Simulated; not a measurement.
A set of 12 reactions (substitution), with CCSD(T)/CBS values in kJ/mol:

| reaction | ΔE |
| --- | --- |
| `C[Si](F)(Cl)N=C=O` + `[OH][Ti]([F])([SH])[Cl]` → `C[O][Ti]([F])([SH])[Cl]` + `O=C=N[SiH](F)Cl` | 91.9 |
| `C[N]=[V]([F])([F])[F]` + `[OH][Zr]([OH])([OH])[SH]` → `C[O][Zr]([OH])([OH])[SH]` + `[NH]=[V]([F])([F])[F]` | 58.9 |
| `O=C(O)CS` + `BN` → `BNCS` + `O=CO` | 46.4 |
| `CCCCF` + `CBS` → `CBSCC` + `CCF` | 4.9 |
| `C=C[SiH2]C=N` + `C1=CN1` → `C=CN1C=C1` + `N=C[SiH3]` | 41.5 |
| `[SiH3]CC[SiH3]` + H–F → `FCC[SiH3]` + SiH₄ | 73.4 |
| `C[SiH](F)CF` + `N=CO` → `O/C=N/CF` + `C[SiH2]F` | 17.8 |
| `[OH][GeH2][NH]CF` + `BO` → `BOCF` + `[NH2][GeH2][OH]` | 35.3 |
| `B[CH2][SnH]([Cl])[Cl]` + `[NH2][GeH3]` → `BC[NH][GeH3]` + `[Cl][SnH2][Cl]` | 119.3 |
| `CNCOC` + CH₃SH → `CNCSC` + CH₃OH | -10.7 |
| `C[N](C)[AlH][Cl]` + `[SH][GeH3]` → `C[S][GeH3]` + `C[NH][AlH][Cl]` | -16.6 |
| `CC[CH2][AlH][F]` + CH₃OH → `CO[CH2][AlH][F]` + `CC` | 53.1 |

Computed with an electronic-structure code on PBE0-D4/def2-TZVP structures; ΔE is electronic, products minus reactants. CCSD(T)/CBS is the MP2 limit (def2-TZVPP, def2-QZVPP) plus CCSD(T) − MP2 in def2-TZVPP, frozen cores. This one scheme is used for every species. Functionals use def2-TZVPP. B3LYP here is the variant with VWN-RPA as its local correlation; programs differ in this. Elements past krypton have def2 core potentials. For Ge, Sn, Ti, V, Zr outer-core shells are correlated without core-valence functions, which leaves a few kJ/mol of doubt a bond. Scalar relativity is left out up to krypton. Each species was taken in one conformer, which may not be the lowest.

(1) Give the mean, mean absolute and largest difference (level minus CCSD(T)/CBS, kJ/mol) for: PBE-D4, r2SCAN-D4, B3LYP-D4, ωB97M-V, B2PLYP, PBE, r2SCAN, SCS-MP2/def2-TZVPP, CCSD/def2-TZVPP, CCSD(T)/def2-TZVPP, HF/def2-QZVPP, SCS-MP2/def2-QZVPP, MP2/CBS(def2), CCSD/CBS(def2). (An estimate is asked.)

The largest T1 diagnostic in the set is 0.029, for `[NH]=[V]([F])([F])[F]` (customary mark 0.02).

CCSD(T)/CBS is a level of theory with its own doubt, and the functionals carry their triple-zeta basis error, so these figures describe this set and don't rank the functionals.

## Answers

(1) Computed: 
```tsv
level	mean	mean absolute	largest
PBE-D4	-5.5	6.3	-25.4
r2SCAN-D4	-3.7	5.2	-16.9
B3LYP-D4	-4.9	6.0	-15.2
ωB97M-V	-1.8	4.7	-14.0
B2PLYP	-3.8	5.4	-15.4
PBE	-6.8	7.2	-28.0
r2SCAN	-4.0	5.4	-17.6
SCS-MP2/def2-TZVPP	-0.4	4.0	12.5
CCSD/def2-TZVPP	-0.6	3.7	-9.1
CCSD(T)/def2-TZVPP	-1.1	3.6	6.6
HF/def2-QZVPP	-6.0	9.5	-33.6
SCS-MP2/def2-QZVPP	0.2	2.9	14.7
MP2/CBS(def2)	3.5	6.0	22.5
CCSD/CBS(def2)	0.5	1.3	-2.7
```

Wall times of runs on species here (2 to 14 atoms): PBE-D4/def2-TZVPP single point (47 runs), 0.2 to 8.5 s each on 2 to 8 threads, plus one NVIDIA H100 GPU for 2 of the runs; r2SCAN-D4/def2-TZVPP single point (47 runs), 0.5 to 15 s each on 2 to 8 threads, plus one NVIDIA H100 GPU for 2 of the runs; PBE0-D4/def2-TZVP relaxation (47 runs), 0.76 s to 3.4 min each on 2 to 8 threads, plus one NVIDIA H100 GPU for 4 of the runs; PBE0-D4/def2-TZVP vibrational analysis (38 runs), 1.2 s to 4.2 min each on 2 to 8 threads, plus one NVIDIA H100 GPU for 2 of the runs. They ran on various AMD EPYC, Arm Neoverse and Intel Xeon processors (where recorded). Some hosts and some GPUs were shared with other jobs. The program was a development build.
